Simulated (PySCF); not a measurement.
## Es⁶⁰⁺: ionisation energy

Es⁶⁰⁺ [Kr] 4d3 (4F) → Es⁶¹⁺ [Kr] 4d2 (3F), as a difference of total energies. Computed with PySCF 2.14 in an uncontracted even-tempered set (18 s from 9.2 bohr⁻², ratio 2.5; 14 p from 12 bohr⁻², ratio 2.5; 8 d from 12 bohr⁻², ratio 2.5; 4 f from 50 bohr⁻², ratio 2.7; 3 g from 76 bohr⁻², ratio 2.7), with the spin-free X2C one-electron Hamiltonian (Gaussian nucleus). Correlated levels: outer shells: [Ar] 3d10 frozen; virtual orbitals above 40 to 60 times the deepest correlated orbital energy dropped. The calculations carry no spin-orbit coupling.

```csv
method,ionisation energy (eV)
UHF,3905.9
LDA,3907.3
PBE,3907.5
PBE0,3907.6
r2SCAN,3908.1
MP2 (outer shells),3905.8
SCS-MP2 (outer shells),3905.7
```

Spin-orbit coupling is strong in these open shells (close to jj coupling). The scalar numbers leave it out and a first-order estimate fails, so it can dominate the gap to the real levels.

Breit and QED terms and the two-electron picture change are absent.

For comparison: 3947 ± 10 eV (theoretical estimate listed by NIST; NIST Atomic Spectra Database, ionization energies).
